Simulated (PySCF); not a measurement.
Cl₂OTa (SMILES [O]=[Ta]([Cl])[Cl]), doublet (typed; the unrestricted solution is spin-contaminated), geometry from GFN2-xTB (such geometries of metal compounds can be far from the true shape) (the multiplicity is a formal guess) (core potentials on Ta), with bond 2-1 at 1.3 times its length.

Input for PySCF:
```python
from pyscf import gto, scf, dft

mol = gto.M(
    atom='''
Ta   -0.16574154   -0.14786871   -0.03004615
O    -1.79884496   -1.60486560   -0.32610029
Cl   -0.33742720    1.93896960   -0.71580246
Cl    1.71830554   -0.70699898    0.96613244
''',
    basis='def2-svp',
    ecp={'Ta': 'def2-svp'},
    spin=1,
    verbose=4,
)

mf = dft.UKS(mol)
mf.xc = 'b3lyp'
mf.kernel()
```

Q: What does this run give for the total energy, dipole moment, Mulliken (on the basis functions themselves) charges in atom order, nuclear repulsion energy, <S^2>?

A: 
The total energy is -1052.3886 Eh and the dipole moment comes out as 4.04 D. The Mulliken (on the basis functions themselves) charges in atom order is Ta1 0.71, O2 -0.43, Cl3 -0.14, Cl4 -0.14, the nuclear repulsion energy is 209.2226 Eh and the <S^2> comes out as 0.994.

These values belong to the state on which the SCF converged, which isn't shown to be the lowest.

Q: Roughly what does it cost on one core?

A: about 17 core-seconds (a rough figure).
